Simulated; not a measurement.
Reaction (redistribution): `BC[SiH](O)F` + `CB([SiH3])BCl` → `BB(C)BCl` + `O[SiH](F)C[SiH3]`

Isolated molecules relaxed with PBE0-D4/def2-TZVP; ΔE leaves out vibrations. CCSD(T)/CBS is the MP2 limit (def2-TZVPP, def2-QZVPP) plus CCSD(T) − MP2 in def2-TZVPP, frozen cores. DFT in def2-TZVPP. B3LYP here is the variant with VWN-RPA as its local correlation; programs differ in this. Each species was taken in one conformer, which may not be the lowest.

`BC[SiH](O)F`:

Z-matrix (Å, degrees):
```
C
Si 1 1.871
B 1 1.536 2 109.3
H 1 1.096 2 103.1 3 121.8
H 1 1.095 2 104.8 3 -123.3
F 2 1.598 1 106.4 3 168.8
O 2 1.631 1 113.0 3 47.9
H 2 1.474 1 113.6 3 -73.1
H 3 1.198 1 120.6 2 -92.4
H 3 1.197 1 120.9 2 84.4
H 7 0.958 2 119.6 1 43.4
```

`CB([SiH3])BCl`:

Cartesian coordinates in Å:
```
C -0.088 -1.633 0.349
B -0.035 -0.075 0.289
Si 0.406 0.806 -1.488
B -0.287 0.964 1.544
Cl -1.902 1.626 1.756
H 0.935 -1.914 0.653
H -0.266 -2.137 -0.603
H -0.752 -2.040 1.116
H 0.903 2.205 -1.392
H -0.866 0.823 -2.270
H 1.404 0.003 -2.251
H 0.548 1.374 2.297
```

`BB(C)BCl`:

```xyz
11

B    -1.099    1.188    0.628
B    -0.129    0.047   -0.029
C     1.227    0.375   -0.767
B    -0.573   -1.547    0.155
Cl    0.034   -2.444    1.534
H    -0.955    1.579    1.753
H    -2.017    1.658    0.013
H     1.340    1.406   -1.104
H     1.997    0.197   -0.002
H     1.461   -0.306   -1.589
H    -1.284   -2.153   -0.592
```

`O[SiH](F)C[SiH3]`:

```xyz
12

O    -0.354   -1.556    2.207
Si   -0.386   -1.137    0.629
F     0.600   -2.088   -0.200
C     0.153    0.606    0.314
Si    0.166    1.132   -1.488
H     0.447   -1.412    2.712
H    -1.765   -1.407    0.179
H    -0.520    1.271    0.868
H     1.160    0.755    0.722
H     0.424    2.593   -1.597
H    -1.150    0.839   -2.115
H     1.224    0.403   -2.232
```

| level | ΔE (kJ/mol) | difference from CCSD(T)/CBS |
| --- | --- | --- |
| PBE-D4 | 6.9 | 2.6 |
| B3LYP-D4 | 3.9 | -0.4 |
| ωB97X-V | 3.4 | -0.9 |
| ωB97M-V | 3.5 | -0.8 |
| PBE | 6.4 | 2.1 |
| PBE0 | 6.3 | 2.0 |
| CCSD/def2-TZVPP | 4.3 | 0.0 |
| CCSD(T)/def2-TZVPP | 5.4 | 1.1 |
| MP2/def2-QZVPP | 4.0 | -0.3 |
| HF/CBS(def2) | 0.3 | -4.0 |
| CCSD(T)/CBS | 4.3 | 0 |

Largest T1 diagnostic among the species: 0.014.

In def2-TZVPP, CCSD(T) changes the Hartree–Fock value by +4.5 kJ/mol (the triples alone add +1.1 kJ/mol) and MP2 changes it by +3.9 kJ/mol.

CCSD(T)/CBS has its own doubt, a few kJ/mol and more with outer-core shells, so smaller differences from it don't rank the levels.

Wall times of runs on species here (11 to 12 atoms): PBE-D4/def2-TZVPP single point (4 runs), 2.5 to 4.1 s each; B3LYP-D4/def2-TZVPP single point (4 runs), 4.1 to 9 s each; B97M-V/def2-TZVPP single point (2 runs), 9.5 s each; wB97M-V/def2-TZVPP single point (4 runs), 11 to 21 s each; PBE0-D4/def2-TZVP relaxation (4 runs), 43 to 73 s each; CCSD(T)/def2-TZVPP single point (4 runs), 1.9 to 4.8 min each. They ran on 4 threads of Arm Neoverse V1 (where recorded). Some hosts were shared, so the times are rough. The program was a development build.
